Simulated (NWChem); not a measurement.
```tsv
	SMILES	formula	geometry optimised at
A	N#CC[SiH3]	C2H5NSi	PBE-D3(BJ)/def2-SVP
B	[ZnH][I]	ZnHI	PBE0/def2-SVP
C	[NH2][Sn][F]	SnNH2F, singlet	PBE-D3(BJ)/def2-SVP
D	F[SeH]	HSeF	B3LYP/6-31G* (spherical d)
```

Q: Rank by lowest singlet excitation energy, lowest first, as NWChem gives it at PBE/def2-SVPD, full TDDFT; def2 core potentials past Kr. Flexible species stand in one conformer each, which need not be the lowest.

A: D (2.90 eV), C (4.41 eV), B (5.10 eV), A (6.86 eV)
